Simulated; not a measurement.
Basis sets compared for In(CNMe)H3 (C2H6InN). The state is a singlet with charge 0. Geometry r2SCAN-D4/def2-SVP. The program on 4 threads of Arm Neoverse V2 on a shared host; times are rough, and most runs start from earlier orbitals.

Cartesian coordinates in Å:
```
In 2.2858 1.0747 -0.7593
C 0.2059 0.0961 -0.0707
N -0.8059 -0.3791 0.2679
C -2.0291 -0.9540 0.6741
H -2.5619 -1.3489 -0.2029
H -2.6519 -0.1916 1.1640
H -1.8362 -1.7738 1.3811
H 2.8214 1.5505 0.8244
H 1.6084 2.2847 -1.8072
H 2.9635 -0.3586 -1.4714
```

In the def2 sets In takes a core potential; there is no spin–orbit coupling.

Binding counts from free atoms (In doublet, C triplet, N quartet, H doublet) in the same basis, without a counterpoise term.

```tsv
level	functions	energy (Eh)	HOMO (eV)	LUMO (eV)	binding per atom (eV)	wall time
PBE-D4/def2-SVP	98	-324.3489	-5.90	-1.69	3.47	0.7 s
PBE-D4/def2-TZVP	179	-324.5078	-5.99	-1.79	3.45	1.4 s
r2SCAN-D4/def2-TZVP	179	-324.6697	-6.28	-1.57	3.38	2.8 s
PBE0-D4/def2-SVP	98	-324.3622	-7.08	-0.65	3.40	0.9 s
PBE0-D4/def2-TZVP (with forces)	179	-324.5180	-7.15	-0.74	3.38	2.6 s
```

**Question.** Estimate the rows for PBE-D4/def2-TZVPD, r2SCAN-D4/def2-TZVPD, PBE0-D4/def2-TZVPD.

**Answer.** 
| level | functions | energy (Eh) | HOMO (eV) | LUMO (eV) | binding per atom (eV) | wall time |
| --- | --- | --- | --- | --- | --- | --- |
| PBE-D4/def2-TZVPD | 221 | -324.5084 | -6.00 | -1.82 | 3.45 | 2 s |
| r2SCAN-D4/def2-TZVPD | 221 | -324.6701 | -6.28 | -1.58 | 3.38 | 4 s |
| PBE0-D4/def2-TZVPD | 221 | -324.5184 | -7.16 | -0.78 | 3.38 | 2.9 s |
